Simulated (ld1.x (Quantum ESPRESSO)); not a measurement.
# Pseudopotential generation for U: ultrasoft, PBE, scalar-relativistic.

Input for ld1.x (Quantum ESPRESSO) 7.5:

```
&input
   title='U', zed=92., rel=1, dft='PBE', iswitch=3,
   config='[Rn] 5f3 6d2 7s1 7p0',
   nld=4, rlderiv=4.45, eminld=-5.0, emaxld=5.0, deld=0.02
 /
 &inputp
   pseudotype=3, tm=.true., lloc=-1, rcloc=1.35,
   nlcc=.false.,
   which_augfun='PSQ', rmatch_augfun=1.20,
   file_pseudopw='U.UPF', file_wfcaegen='ae.wfc', file_wfcncgen='nc.wfc', file_beta='beta', file_chi='chi', file_wfcusgen='us.wfc'
 /
8
6S  1  0   2.00   0.00  2.60  2.75  0.0
7S  2  0   1.00   0.00  2.60  2.75  0.0
6P  2  1   6.00   0.00  2.35  2.95  0.0
7P  3  1   0.00   0.00  2.35  2.95  0.0
6D  3  2   2.00   0.00  3.05  4.10  0.0
6D  3  2   0.00   0.25  3.05  4.10  0.0
5F  4  3   3.00   0.00  1.50  1.65  0.0
5F  4  3   0.00   0.75  1.50  1.65  0.0
 &test
   configts(1)='5f3 6s2 6p6 6d2 7s1 7p0'
 /
```

Command:

```bash
ld1.x < U.in > U.out
```

Output (shortened: banner, matrices, multipoles, cross overlaps and the repeated all-electron block are left out):

```
[... start of the log left out ...]
     s(3D/3D) =  1.000000  <r> =   0.1383  <r2> =    0.0224  r(max) =   0.1140
     s(5S/5S) =  1.000000  <r> =   0.6669  <r2> =    0.4968  r(max) =   0.6317
     s(5P/5P) =  1.000000  <r> =   0.7512  <r2> =    0.6331  r(max) =   0.7070
     s(4D/4D) =  1.000000  <r> =   0.3580  <r2> =    0.1474  r(max) =   0.3298
     s(6S/6S) =  1.000000  <r> =   1.4724  <r2> =    2.4221  r(max) =   1.3542
     s(5D/5D) =  1.000000  <r> =   0.8830  <r2> =    0.8853  r(max) =   0.8011
     s(4F/4F) =  1.000000  <r> =   0.3546  <r2> =    0.1472  r(max) =   0.2839
     s(6P/6P) =  1.000000  <r> =   1.8264  <r2> =    3.7594  r(max) =   1.6132
     s(5F/5F) =  1.000000  <r> =   1.5176  <r2> =    2.9647  r(max) =   1.0547
     s(6D/6D) =  1.000000  <r> =   3.4397  <r2> =   14.4577  r(max) =   2.4369
     s(7S/7S) =  1.000000  <r> =   4.1555  <r2> =   19.6010  r(max) =   3.5016
     s(7P/7P) =  1.000000  <r> =   6.4389  <r2> =   47.8906  r(max) =   5.1588

     ------------------------ End of All-electron run ------------------------

     --------------------- Generating US pseudopotential ---------------------

      Generating local potential from pseudized AE potential:
      Matching radius rcloc =   1.3500

      Local pseudo, rcloc= 1.354 Estimated cut-off energy=    13.60 Ry
      Wfc-us  6S rcutus= 2.727  Estimated cut-off energy=     7.80 Ry
      Wfc-us  7S rcutus= 2.727  Estimated cut-off energy=    15.80 Ry
      Wfc-us  6P rcutus= 2.939  Estimated cut-off energy=    10.00 Ry
      Wfc-us  7P rcutus= 2.939  Estimated cut-off energy=    18.46 Ry
      Wfc-us  6D rcutus= 4.068  Estimated cut-off energy=     7.00 Ry
      Wfc-us  6D rcutus= 4.068  Estimated cut-off energy=    11.14 Ry
      Wfc-us  5F rcutus= 1.654  Estimated cut-off energy=    57.43 Ry
      Wfc-us  5F rcutus= 1.654  Estimated cut-off energy=    63.29 Ry

 %%%%%%%%%%%%%%%%%%%%%%%%%%%%%%%%%%%%%%%%%%%%%%%%%%%%%%%%%%%%%%%%%%%%%%%%%%%%%%
     Error in routine find_q (1):
     problem finding q
 %%%%%%%%%%%%%%%%%%%%%%%%%%%%%%%%%%%%%%%%%%%%%%%%%%%%%%%%%%%%%%%%%%%%%%%%%%%%%%

     stopping ...
```

The run stopped because no Bessel wave vectors were found that match the logarithmic derivative at the chosen radius.

The run took about 0.79 s on one core of a shared server CPU.
